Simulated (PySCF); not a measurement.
## WCpMe(CO)3: computed shieldings and shifts

WCpMe(CO)3, C9H8O3W, point group C1.

Geometry:
```tsv
atom	x (Å)	y (Å)	z (Å)
W1	-0.337	0.013	-0.370
C2	-1.181	0.627	1.719
C3	0.152	1.126	1.675
C4	1.027	0.011	1.600
C5	0.250	-1.179	1.590
C6	-1.122	-0.800	1.670
H7	-2.084	1.230	1.808
H8	0.449	2.173	1.711
H9	2.114	0.059	1.539
H10	0.637	-2.196	1.556
H11	-1.970	-1.481	1.718
C12	1.758	0.056	-1.327
H13	1.764	0.029	-2.424
H14	2.315	-0.819	-0.963
H15	2.278	0.971	-1.006
C16	-0.261	1.608	-1.562
O17	-0.176	2.554	-2.210
C18	-2.173	0.011	-1.147
O19	-3.241	0.005	-1.577
C20	-0.239	-1.530	-1.624
O21	-0.145	-2.453	-2.303
```

GIAO calculations in PySCF on the PBE0-D3(BJ)/def2-SVP structure: isolated species, scalar relativity only through the core potential, equivalent atoms averaged; basis pcSseg-1 (def2-TZVP on W).

(1) Give the isotropic shieldings (ppm) with KT2, PBE0.

(2) And the chemical shifts, against references computed in the same way?

(3) Which part of the shielding of O19 depends on the functional?

Results:

(1) 
```json
{"atoms": "O19", "environment": "oxygen bonded to C", "KT2": "-139.8", "PBE0": "-164.5"}
{"atoms": "O17/O21", "environment": "oxygen bonded to C", "KT2": "-93.3", "PBE0": "-112.3"}
{"atoms": "C18", "environment": "carbon bonded to O, W", "KT2": "-48.3", "PBE0": "-72.5"}
{"atoms": "C16/C20", "environment": "carbon bonded to O, W", "KT2": "-32.7", "PBE0": "-55.3"}
{"atoms": "C2/C3/C4/C5/C6", "environment": "carbon bonded to 2 C, W, H", "KT2": "94.8", "PBE0": "88.5"}
{"atoms": "C12", "environment": "carbon bonded to W, 3 H", "KT2": "195.1", "PBE0": "199.2"}
{"atoms": "H7/H8/H9/H10/H11", "environment": "hydrogen on a carbon bonded to 2 C, W", "KT2": "26.14", "PBE0": "26.13"}
{"atoms": "H13/H14/H15", "environment": "hydrogen on a carbon bonded to W", "KT2": "31.03", "PBE0": "31.31"}
{"atoms": "HOMO–LUMO gap (eV)", "environment": "–", "KT2": "3.21", "PBE0": "4.95"}
```

(2) 
| atoms | nucleus, reference | KT2 | PBE0 |
| --- | --- | --- | --- |
| O19 | ¹⁷O, H2O | 470.5 | 499.1 |
| O17/O21 | ¹⁷O, H2O | 424.0 | 446.9 |
| C18 | ¹³C, TMS | 231.5 | 256.9 |
| C16/C20 | ¹³C, TMS | 215.9 | 239.7 |
| C2/C3/C4/C5/C6 | ¹³C, TMS | 88.4 | 95.9 |
| C12 | ¹³C, TMS | -11.9 | -14.8 |
| H7/H8/H9/H10/H11 | ¹H, TMS | 5.04 | 5.14 |
| H13/H14/H15 | ¹H, TMS | 0.15 | -0.04 |

(3) Diamagnetic: KT2 403, PBE0 401 ppm; paramagnetic: KT2 -543, PBE0 -566 ppm. The diamagnetic part, set mainly by inner electrons, hardly moves; the paramagnetic part goes with low-lying magnetically allowed excitations and carries the spread.

W is described by an effective core potential, so it has no shielding of its own here; spin–orbit effects on the atoms bonded to it, which can be large, are absent, and the values of these neighbours are rough. The averaged C atoms aren't alike in the static structure (σ from 79 to 102 ppm); the average presumes fast exchange among these sites. Unscaled 17O shifts of doubly bonded oxygen tend to come out too high, by tens of ppm or more. Experimental scales use liquid or dissolved standards, which lie at an offset from isolated H2O (liquid H2O: subtract about 36 ppm).

Wall time of the runs with 21 atoms in the input: KT2/pcSseg-1 W:def2-TZVP NMR shielding, 69 s; PBE0/pcSseg-1 W:def2-TZVP NMR shielding, 72 s. They ran on 2 threads of Intel Xeon Platinum 8488C. This isn't a like-for-like benchmark. The hosts were shared with other jobs.
